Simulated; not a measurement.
The gradient vanishes at this geometry of SiH5 (point group C4v).

```xyz
6

Si     0.0000     0.0000     0.0695
H      0.0000     0.0000     1.5587
H      1.4825     0.0000    -0.4070
H      0.0000     1.4825    -0.4070
H     -1.4825     0.0000    -0.4070
H      0.0000    -1.4825    -0.4070
```
Charge 0, spin multiplicity 2.

**Question.** A frequency calculation with PBE/def2-TZVP, unrestricted as run follows. What does it show?

**Answer.** First-order saddle, 365i cm⁻¹. Harmonic wavenumbers (cm⁻¹): 365i, 347, 347, 798, 878, 878, 1024, 1576, 1805, 1805, 1911, 2203. The lowest imaginary mode moves mainly H4, H3, H6, H5. Stepping along it and relaxing lowers the energy by 1.50 kcal/mol: the bonds are kept, in a shape that is trigonal bipyramidal (that point against this one: H–Si 1.51/1.60 against 1.49/1.56 Å; sorted bond angles differing by up to 36°), and the point group is then D3h (minimum). At the final point <S²> = 0.76.
